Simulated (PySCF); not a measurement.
Screening by computed properties: pick the candidate that meets the target.

Species are written as SMILES; each is one conformer at its optimised geometry, gas phase (atoms past krypton carry core potentials, spin–orbit coupling is left out); the electronic structure was computed with PySCF and density fitting.

Dipoles, sizes and rotational constants follow the conformer. The torsions of the flexible species, by atom-mapped SMILES:
- `[CH3:1][CH2:2][c:3]1[cH:4][cH:5][c:6]([F:7])[cH:8][cH:9]1`: C1–C2–C3–C4 89°
- `[F:1][C:2]([F:3])=[C:4]([F:5])[CH2:6][CH2:7][SiH3:8]`: C2–C4–C6–C7 119°, C4–C6–C7–Si8 178°
- `[F:1][CH:2]([F:3])[C@@H:4]1[CH2:5][C@H:6]([F:7])[SiH2:8]1`: F1–C2–C4–C5 -69°
- `[CH2:1]=[CH:2][Se:3][CH2:4][CH2:5][CH3:6]`: C1–C2–Se3–C4 -154°, C2–Se3–C4–C5 72°, Se3–C4–C5–C6 179°
- `[CH2:1]=[C:2]([CH3:3])[CH2:4][CH2:5][SeH:6]`: C1–C2–C4–C5 107°, C2–C4–C5–Se6 176°, H–Se6–C5–C4 65°
- `[CH3:1][CH2:2]/[CH:3]=[CH:4]/[Se:5][CH3:6]`: C1–C2–C3–C4 116°, C3–C4–Se5–C6 1°

Question: Wanted: vertical ionisation energy above 9 eV (ΔSCF CAM-B3LYP/def2-SVPD) and static isotropic polarisability above 90 au (CAM-B3LYP/def2-SVPD), at PBE0-D3(BJ)/def2-SVP geometries. Which candidate meets both?
A. `CCc1ccc(F)cc1`
B. `FC(F)=C(F)CC[SiH3]`
C. `FC(F)[C@@H]1C[C@H](F)[SiH2]1`
D. `C[Te](C)->[Ga]([Cl])([Cl])[Cl]`

Answer: D. Computed values:
```
                       species  vertical ionisation energy  static isotropic polarisability
                 CCc1ccc(F)cc1                     8.84 eV                          92.8 au
            FC(F)=C(F)CC[SiH3]                     9.63 eV                          80.1 au
C[Te](C)->[Ga]([Cl])([Cl])[Cl]                     9.76 eV                         133.8 au
  FC(F)[C@@H]1C[C@H](F)[SiH2]1                    10.52 eV                          73.7 au
```

Question: Wanted: electronic spatial extent ⟨r²⟩ about the centre of nuclear charge below 1300 bohr² (CAM-B3LYP/def2-SVPD) and lowest singlet excitation above 5 eV (TDDFT CAM-B3LYP/def2-SVPD), at PBE0-D3(BJ)/def2-SVP geometries. Which candidate meets both?
A. `c1c(ccc(c1)CC)F`
B. `C=C[Se]CCC`
C. `FC(F)[C@@H]1C[C@H](F)[SiH2]1`
D. `FC(CC[SiH3])=C(F)F`
E. `C=C(C)CC[SeH]`

Answer: C. Computed values:
```
                     species  electronic spatial extent ⟨r²⟩ about the centre of nuclear charge  lowest singlet excitation
FC(F)[C@@H]1C[C@H](F)[SiH2]1                                                         1142 bohr²                    7.04 eV
                  C=C[Se]CCC                                                         1201 bohr²                    4.67 eV
             c1c(ccc(c1)CC)F                                                         1391 bohr²                    5.29 eV
               C=C(C)CC[SeH]                                                         1485 bohr²                    4.82 eV
          FC(CC[SiH3])=C(F)F                                                         1727 bohr²                    6.52 eV
```

Question: Wanted: lowest triplet excitation (Tamm–Dancoff) above 6 eV (TDA CAM-B3LYP/def2-SVPD) and HOMO energy below -8.4 eV (CAM-B3LYP/def2-SVPD), at PBE0-D3(BJ)/def2-SVP geometries. Which candidate meets both?
A. `CC/C=C/[Se]C`
B. `C(c1ccc(F)cc1)C`
C. `FC(F)[C@@H]1C[C@H](F)[SiH2]1`
D. `C=C[Se]CCC`
E. `C[Te](C)->[Ga]([Cl])([Cl])[Cl]`
F. `FC(F)=C(F)CC[SiH3]`

Answer: C. Computed values:
| species | lowest triplet excitation (Tamm–Dancoff) | HOMO energy |
| --- | --- | --- |
| C=C[Se]CCC | 3.73 eV | -7.24 eV |
| CC/C=C/[Se]C | 3.84 eV | -7.05 eV |
| C(c1ccc(F)cc1)C | 4.04 eV | -8.15 eV |
| FC(F)=C(F)CC[SiH3] | 4.45 eV | -8.68 eV |
| C[Te](C)->[Ga]([Cl])([Cl])[Cl] | 4.65 eV | -9.11 eV |
| FC(F)[C@@H]1C[C@H](F)[SiH2]1 | 6.49 eV | -9.69 eV |

Timing: 7 timed runs behind this (TDDFT CAM-B3LYP/def2-SVPD; inputs of 13 to 18 atoms) took 68 s to 9 min of wall time each (median 2.9 min), on one thread of various Arm Neoverse and Intel Xeon processors (where recorded). Some hosts were shared with other jobs, which can slow a run.
